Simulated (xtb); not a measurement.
Here is a job for xtb.
```
$ xtb mol.xyz --gfn 2 --opt vtight --json

# file mol.xyz
4

O     -0.70614663    -1.26785093    -0.03585933
S     -0.01274476    -0.01135703     0.05218720
O     -0.68703034     1.20878942     0.01021623
O      1.47940937     0.04441078     0.06190222
```

What is the computed dipole moment (GFN2-xTB (xtb))?

0.00 D

What HOMO-LUMO gap does GFN2-xTB give?

4.45 eV

What total energy at the end of the optimisation does GFN2-xTB give?

-15.4005 Eh
